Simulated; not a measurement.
The numbers below are computed, except where a source is named.
Kinetic energies: the exact non-interacting value of the Kohn-Sham orbitals and orbital-free approximations, as 100 (|E| - |E exact|)/|E exact|, negative where the magnitude is too small. Species: Se32+ [He]; Ar [Ar]; Tb4+ [Xe] 4f7. Level of theory: non-relativistic Kohn-Sham, r2SCAN, spin-polarised, spherical densities, point nucleus; meta-GGA in the generalised Kohn-Sham scheme (a radial shooting solver on a logarithmic mesh with Libxc functionals). Every spin shell is full or empty, so the densities are truly spherical. Functionals are evaluated on that one density, not self-consistently.

functional,Se32+,Ar,Tb4+
exact (hartree),1134.87,526.921,11223.9
Thomas-Fermi,-8.32,-7.02,-4.96
TF + vW/5,+11.68,+4.67,+2.67
LC94,+2.28,+0.19,0.00
APBEK,+2.13,+0.31,+0.04
Perdew 92,+2.82,-0.51,-0.71
Thakkar,+2.48,-0.07,-0.73
Pearson,-2.29,-1.40,-0.91
PG1,+55.35,+23.54,+13.52
Ernzerhof,+6.75,+0.04,-0.48

Time and hardware: 3 timed runs behind this needed 0.1 to 0.35 s of wall time each, on one thread (processor not recorded).
